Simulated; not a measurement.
Question: Coulomb parameter of the 5d shell of the platinum ion Pt+ in the model configuration [Xe] 4f14 5d8 6s1, as a second difference U = [E(n + 1) + E(n - 1) - 2 E(n)] / (1)^2 with all orbitals relaxed. "Bare": the charge of the atom changes with n. "Screened": the 6s shell takes up the change at fixed total charge, which measures U(5d,5d) + U(6s,6s) - 2 U(5d,6s). Calculated with a radial shooting solver on a logarithmic mesh with Libxc functionals: Dirac Kohn-Sham, BLYP, spin-unpolarised, spherical densities, finite nucleus; open shells are shared between the two j in proportion to 2j + 1; Fermi nuclear charge, rms radius 5.427 fm. Estimate both.

Answer: U(bare) = 11.144 eV, U(screened by 6s) = 1.183 eV.

Cost: 5 timed runs behind this took 0.14 s of wall time each, on one thread (processor not recorded).
